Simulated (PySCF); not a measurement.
The aim was a calculation of C$_{2}$H$_{5}$NO, charge -1, doublet, geometry from GFN2-xTB (a state made from the parent by changing its charge; the spin is typed, not shown lowest) with PySCF with PBE0/6-31G*, IEF-PCM(water).

Here is a job for PySCF.
```python
from pyscf import gto, scf, dft, solvent

mol = gto.Mole()
mol.atom = '''
    C    -1.21053984   -0.56924554   -0.44064775
    C    -0.04675861    0.29740043    0.01525399
    N     1.18268405   -0.09853321   -0.71830913
    O     0.05864153    0.67246897    1.26156601
    H    -1.08023280   -1.64839847   -0.20228959
    H    -1.33743963   -0.49824284   -1.52610965
    H    -2.12786428   -0.23566633    0.04566767
    H     1.39731810   -1.09642152   -0.54800515
    H     1.94408871    0.41978047   -0.28126503
'''
mol.basis = '6-31g*'
mol.charge = -1
mol.spin = 1
mol.verbose = 4
mol.build()

mf = dft.UKS(mol)
mf.xc = 'pbe0'
mf = mf.PCM()
mf.with_solvent.method = 'IEF-PCM'
mf.with_solvent.eps = 1.78
mf.kernel()
```

The log (banner, timings and long lists left out):

```
PySCF version 2.14.0

[INPUT] verbose = 4
[INPUT] num. atoms = 9
[INPUT] num. electrons = 33
[INPUT] charge = -1
[INPUT] spin (= nelec alpha-beta = 2S) = 1
[INPUT] symmetry False subgroup None
[INPUT] Mole.unit = angstrom
[INPUT] Symbol           X                Y                Z      unit          X                Y                Z       unit  Magmom
[...]
nuclear repulsion = 117.615016186079
number of shells = 34
number of NR pGTOs = 128
number of NR cGTOs = 66
basis = 6-31g*
ecp = {}

******** <class 'pyscf.solvent._attach_solvent.PCMUKS'> ********
method = PCMUKS
initial guess = minao
damping factor = 0
level_shift factor = 0
DIIS = <class 'pyscf.scf.diis.CDIIS'>
diis_start_cycle = 1
diis_space = 8
diis_damp = 0
SCF conv_tol = 1e-09
SCF conv_tol_grad = None
SCF max_cycles = 50
direct_scf = True
direct_scf_tol = 1e-13
number electrons alpha = 17  beta = 16
XC library pyscf.dft.libxc version 7.1.2
    S. Lehtola, C. Steigemann, M. J. T. Oliveira, and M. A. L. Marques,  SoftwareX 7, 1–5 (2018)
XC functionals = pbe0
    C. Adamo and V. Barone,  J. Chem. Phys. 110, 6158 (1999)
    M. Ernzerhof and G. E. Scuseria,  J. Chem. Phys. 110, 5029 (1999)
radial grids:
    Treutler-Ahlrichs [JCP 102, 346 (1995); DOI:10.1063/1.469408] (M4) radial grids

becke partition: Becke, JCP 88, 2547 (1988); DOI:10.1063/1.454033
pruning grids: <function nwchem_prune>
grids dens level: 3
symmetrized grids: False
atomic radii adjust function: <function treutler_atomic_radii_adjust>
small_rho_cutoff = 0
******** <class 'pyscf.solvent.pcm.PCM'> (In testing) ********

WARN: PCM is an experimental feature. It is still in testing.
Features and APIs may be changed in the future.

lebedev_order = 29 (302 grids per sphere)
eps = 1.78
frozen = False
Set gradient conv threshold to 3.16228e-05
tot grids = 105264
PCM E_diel = -0.000116533678255199
Solvent Energy = -0.000116533678255199
init E= -209.058251014149

PCM E_diel = -0.057653936363505
Solvent Energy = -0.057653936363505
cycle= 1 E= -208.745338457201  delta_E= 0.313  |g|= 0.644  |ddm|= 2.05
PCM E_diel = -0.0491835564263791
Solvent Energy = -0.0491835564263791
cycle= 2 E= -208.263605392843  delta_E= 0.482  |g|= 1.21  |ddm|= 4.67
PCM E_diel = -0.0475655846055973
Solvent Energy = -0.0475655846055973
cycle= 3 E= -208.910882623262  delta_E= -0.647  |g|= 0.192  |ddm|= 4.01
PCM E_diel = -0.0472455471184352
Solvent Energy = -0.0472455471184352
cycle= 4 E= -208.926208426188  delta_E= -0.0153  |g|= 0.0686  |ddm|= 0.247
PCM E_diel = -0.0467447174159476
Solvent Energy = -0.0467447174159476
cycle= 5 E= -208.928422253009  delta_E= -0.00221  |g|= 0.0128  |ddm|= 0.0761
PCM E_diel = -0.0467515066730301
Solvent Energy = -0.0467515066730301
cycle= 6 E= -208.928506598628  delta_E= -8.43e-05  |g|= 0.00655  |ddm|= 0.0273
PCM E_diel = -0.0467730039571237
Solvent Energy = -0.0467730039571237
cycle= 7 E= -208.928537447685  delta_E= -3.08e-05  |g|= 0.00208  |ddm|= 0.0206
PCM E_diel = -0.0467674465811661
Solvent Energy = -0.0467674465811661
cycle= 8 E= -208.928541589218  delta_E= -4.14e-06  |g|= 0.000573  |ddm|= 0.00812
PCM E_diel = -0.0467708179840284
Solvent Energy = -0.0467708179840284
cycle= 9 E= -208.928541840179  delta_E= -2.51e-07  |g|= 0.000319  |ddm|= 0.00191
PCM E_diel = -0.0467682236259818
Solvent Energy = -0.0467682236259818
cycle= 10 E= -208.928541903895  delta_E= -6.37e-08  |g|= 7.45e-05  |ddm|= 0.000724
PCM E_diel = -0.0467682876569043
Solvent Energy = -0.0467682876569043
cycle= 11 E= -208.928541909785  delta_E= -5.89e-09  |g|= 1.71e-05  |ddm|= 0.000293
PCM E_diel = -0.0467682541920226
Solvent Energy = -0.0467682541920226
cycle= 12 E= -208.928541910098  delta_E= -3.14e-10  |g|= 9.94e-06  |ddm|= 9.86e-05
PCM E_diel = -0.0467681031327839
Solvent Energy = -0.0467681031327839
Extra cycle  E= -208.928541910049  delta_E= 4.97e-11  |g|= 1.62e-05  |ddm|= 3.81e-05
converged SCF energy = -208.928541910049  <S^2> = 0.75410519  2S+1 = 2.004101
```

Task: What went wrong, and how is it mended?

Result: The optical dielectric constant of water was typed for the static one. The run ends without an error, but with the wrong result: -208.92854 Eh against -208.99148 Eh for the correct input (39.49 kcal/mol). Mend: 78.3553.
```diff
 mf.with_solvent.method = 'IEF-PCM'
-mf.with_solvent.eps = 1.78
+mf.with_solvent.eps = 78.3553
 mf.kernel()
```
